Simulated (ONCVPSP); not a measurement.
## Cutoff test, francium, ONCV

```json
{
 "Element": "francium",
 "Generator": "ONCVPSP 4.0.1",
 "Type": "optimised norm-conserving Vanderbilt (ONCV)",
 "Functional": "Wu-Cohen",
 "Relativity": "scalar-relativistic",
 "Frozen core": "[Xe] 4f14 5d10",
 "Valence charge": "9",
 "Reference configuration": "6s2 6p6 7p1",
 "Partial waves": "6s: rc 1.80 bohr, ncon 5, nbas 9, qcut 2.8 1/bohr, 1 projector; 6p+7p: rc 4.00 bohr, ncon 3, nbas 7, qcut 2.9 1/bohr, 2 projectors; d scattering state at 0.19 Ha: rc 3.65 bohr, ncon 4, nbas 7, qcut 2.9 1/bohr, 3 projectors, debl 1.7 Ha",
 "Local potential": "polynomial inside 1.40 bohr (lpopt 5, dvloc0 6 Ha)",
 "Core correction": "polynomial model core, fcfact 0.65"
}
```

In the d channel the program set the typed energies aside and used 0.050, 1.750, 3.450 Ha.

For each optimised wave give the share of its norm inside rc, the residual kinetic energy above qcut (Ha) and the cutoffs (Ha) for errors of 10, 1, 0.1 and 0.01 mHa per electron.

```csv
wave,norm inside rc,residual KE,10 mHa,1 mHa,0.1 mHa,0.01 mHa
6s,0.568,9.2e-02,25.1,60.8,70.7,77.6
6p,0.972,6.4e-06,2.2,3.0,3.6,4.3
7p,0.037,7.8e-06,1.2,2.2,2.8,4.2
d projector 1,0.203,7.0e-06,1.6,2.5,3.3,4.1
d projector 2,0.227,1.5e-04,3.4,3.9,4.4,16.3
d projector 3,0.190,2.5e-01,5.9,7.2,11.1,21.1
```

The occupied waves need 61 Ha and 71 Ha for 1 and 0.1 mHa. Note: ghosts flagged at negative energy: s at -33.5 eV; GHOST(+) flagged for p at 71.1 eV. A true bound ghost makes a file unfit for plane-wave use. 3 of 4 tests not solved or not reliable.

Cost: the ONCVPSP run behind this took 5 s of wall time on one thread (processor not recorded).
